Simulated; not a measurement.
`BC(=O)N=C`. Total charge 0; spin multiplicity 1. The structure was optimised at the PBE0-D4/def2-TZVP level.

```xyz
9

B    -1.528   -0.985    0.218
C    -0.099   -0.446    0.068
O    -0.121   -1.220    1.062
N     0.936    0.127   -0.487
C     1.489    1.252   -0.419
H    -2.315   -0.297    0.799
H    -1.848   -1.928   -0.440
H     1.152    2.031    0.267
H     2.335    1.465   -1.068
```

Question: What is the dipole moment at ωB97M-V/def2-TZVPP? (Best estimate.)

Answer: Computed: 4.49 D, with components (2.69, 3.47, -0.98) D in this frame, pointing from negative to positive charge.

Question: And with PBE, r2SCAN, B3LYP? (An estimate is asked.)

Answer: Computed: PBE 4.15 D, r2SCAN 4.23 D, B3LYP 4.35 D.

Question: Give the Mulliken charges with ωB97M-V, B3LYP, PBE in def2-TZVPP. (An estimate is asked.)

Answer: Computed: 
```csv
atom,ωB97M-V,B3LYP,PBE
B1,-0.30,-0.20,-0.19
C2,0.36,0.36,0.28
O3,-0.26,-0.27,-0.20
N4,-0.10,-0.09,-0.04
C5,-0.05,-0.07,-0.06
H6,0.04,0.01,-0.01
H7,0.05,0.01,-0.01
H8,0.12,0.12,0.11
H9,0.13,0.13,0.12
```

B3LYP here is the variant with VWN-RPA as its local correlation; programs differ in this.

Wall-clock times of runs on this molecule (9 atoms): PBE0-D4/def2-TZVPP single point, 2.6 s; B97M-V/def2-TZVPP single point, 8 s; PBE0-D4/def2-TZVP relaxation, 45 s; PBE0-D4/def2-TZVP vibrational analysis, 1.9 min. They ran on 2 threads of Arm Neoverse V2. The hosts were shared, so the times are rough. The program was a development build.
